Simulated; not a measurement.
An input meant for C₄H₁₅GeN₃⁺, that is GeMe(NHMe)3 with one electron fewer (charge 1, doublet; atoms displaced at random, 0.03 Å in each coordinate).

```yaml
crystal:
  periodic: [false, false, false]
  atoms:
    - {symbol: Ge, position_ang: [0.092082, -0.294550, 0.376036]}
    - {symbol: C, position_ang: [-0.013589, -0.302707, 2.245647]}
    - {symbol: H, position_ang: [-1.089901, -0.415415, 2.561484]}
    - {symbol: H, position_ang: [0.372633, 0.624017, 2.749117]}
    - {symbol: H, position_ang: [0.494662, -1.194444, 2.628974]}
    - {symbol: N, position_ang: [1.753664, -0.146724, -0.434692]}
    - {symbol: C, position_ang: [2.559592, 0.970588, -0.423324]}
    - {symbol: H, position_ang: [2.168296, -1.117173, -0.490793]}
    - {symbol: H, position_ang: [3.276874, 1.122938, -1.259811]}
    - {symbol: H, position_ang: [2.056070, 1.946940, -0.358149]}
    - {symbol: H, position_ang: [3.232516, 1.008967, 0.539249]}
    - {symbol: N, position_ang: [-0.617955, 1.363293, -0.241334]}
    - {symbol: C, position_ang: [-1.888695, 1.868856, 0.247892]}
    - {symbol: H, position_ang: [-0.556304, 1.438385, -1.286740]}
    - {symbol: H, position_ang: [-2.921485, 1.356418, -0.115687]}
    - {symbol: H, position_ang: [-2.014871, 1.760232, 1.343656]}
    - {symbol: H, position_ang: [-1.959053, 2.940365, 0.008303]}
    - {symbol: N, position_ang: [-0.575028, -1.876897, -0.321360]}
    - {symbol: C, position_ang: [-0.759186, -2.150316, -1.752254]}
    - {symbol: H, position_ang: [-1.333381, -2.295399, 0.307835]}
    - {symbol: H, position_ang: [-1.686299, -1.717029, -2.161000]}
    - {symbol: H, position_ang: [0.083412, -1.701797, -2.299599]}
    - {symbol: H, position_ang: [0.092082, -0.244550, 0.426036]}
basis:
  gaussian: {orbitals: cc-pVDZ, fitting: {mean_field: def2-universal-jkfit}}
total_charge: 1
magnetization: {spin_polarized: true, initial_magnetization: 1}
hamiltonian: {xc: {name: revPBE}, pseudopotentials: {relativity: none}}
accuracy: high
scf: {omitted_lower_state_checks: [starts]}
```

```sh
$ dft run in.yaml --threads 4 --pin off --events-out ev --progress --plain --max-ram 4787MiB
```

Shortened log:

```
Functional definition: revPBE
1067 factors; integrals over basis functions are off by at most 2.9e-1 eV
mean field evaluation 1: about -61411.6435 eV, gradient 8.1e1 eV
mean field evaluation 2: about -61345.1817 eV, gradient 1.3e2 eV
mean field evaluation 4: about -61439.1133 eV, gradient 1.6e1 eV
mean field evaluation 8: about -61440.3166 eV, gradient 3.2e-1 eV
mean field evaluation 16: about -61437.4656 eV, gradient 3.4e-3 eV
mean field -61437.46555550 eV, -2257.7852153548 hartree, gradient 7.8e-8 eV, S^2 0.753657; 0 other end points of the search recorded, 0 dependent functions left out
reference -61437.46556142 eV, -2257.7852155722 hartree; 46, 45 occupied and 154, 155 virtual orbitals, 1067 factors
Total energy: -61437.46556142 eV, -2257.7852155722 hartree
Checks for a lower state left out: starts
```

In this input one atom was put on top of another. The run converged. The result belongs to that input, not to the species as meant.

Cost: the run behind this (23 atoms in its input) took 35 s of wall time on 4 threads of Intel Xeon at 2.5 GHz. The host was shared, so the time is rough. The program was a development build.
